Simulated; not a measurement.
Consider the redistribution: `BC=O` + `O=C=[N][SnH2][Cl]` → `O=CBCl` + `O=C=[N][SnH3]`.

Isolated molecules relaxed with PBE0-D4/def2-TZVP; ΔE leaves out vibrations. CBS: MP2 limit from def2 TZ/QZ plus the TZ coupled-cluster correction, frozen cores. DFT in def2-TZVPP. HSE06 is defined as in plane-wave codes. Elements past krypton have def2 core potentials. For Sn outer-core shells are correlated without core-valence functions, which leaves a few kJ/mol of doubt a bond. Each species was taken in one conformer, which may not be the lowest.

```csv
level,ΔE (eV)
HSE06-D4,-0.03
PBE0,-0.04
LC-ωPBE,-0.06
CCSD(T)/def2-SVP,-0.23
```

(1) What does CCSD(T)/CBS give? (Best estimate.)

Largest T1 diagnostic among the species: 0.021, so the coupled-cluster value is less sure than usual.

Answers

(1) Computed: +0.02 eV. The listed levels differ from it by -0.05, -0.06, -0.08, -0.25 eV.

Leaving LDA and LC-ωPBE aside and taking each functional with its dispersion term where it has one, the values, not all of them listed here, spread over 0.09 eV, from PBE-QIDH to r2SCAN-D4. LDA lies −0.06 eV from PBE without D4. From BLYP to BHLYP (50 % exact exchange), in def2-TZVPP and without D4, ΔE moves by −0.06 eV.

CCSD(T)/CBS has its own doubt, a few kJ/mol and more with outer-core shells, so smaller differences from it don't rank the levels.

Wall-clock times of runs on species here (6 to 7 atoms): HSE06-D4/def2-TZVPP single point, 1.1 s on 4 threads; PBE0-D4/def2-TZVP vibrational analysis (4 runs), 29 to 49 s each on 2 to 4 threads. They ran on various Arm Neoverse and Intel Xeon processors (where recorded). Some hosts were shared, and the program was a development build.
